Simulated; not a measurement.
Fractional charge and spin in the 6s shell of radium: the spin-up occupation runs from 0 to 1 and the spin-down occupation from 0 to 1; the fullest corner is Ra3+, [Xe] 4f14 5d10 6p(up 2.5, down 2.5) 6s(up 1, down 1). Calculated with a radial shooting solver on a logarithmic mesh with Libxc functionals: scalar-relativistic Kohn-Sham, SCAN, spin-polarised, spherical densities, finite nucleus; meta-GGA in the generalised Kohn-Sham scheme; Fermi nuclear charge, rms radius of each element as measured or else 0.836 A^(1/3) + 0.57 fm. Energy (eV) minus the two flat planes that join the four corners (they meet along the diagonal where the two added fractions sum to one electron); zero is where a piecewise linear energy would lie.

down \ up,0,0.5,1
0,0.000,-1.553,0.000
0.5,-1.553,0.328,-1.499
1,0.000,-1.499,0.000

Corners above the fullest one (they belong to Ra4+ and the next ion): (up 1, down 0) 65.013 eV, (up 0, down 1) 65.013 eV, (up 0, down 0) 143.53 eV. With half an added electron in each spin the energy lies 0.328 eV from the planes, and with half an added electron in spin up alone -1.553 eV. The planes are only a guide here: the flat-plane condition holds for ground states with one frontier orbital, while this shell lies below other occupied shells, so the corners above the fullest one are inner-hole states and not the ground states of those ions.

Timing: 6 timed runs behind this needed 0.36 to 0.46 s of wall time each (median 0.42 s), on one thread (processor not recorded).
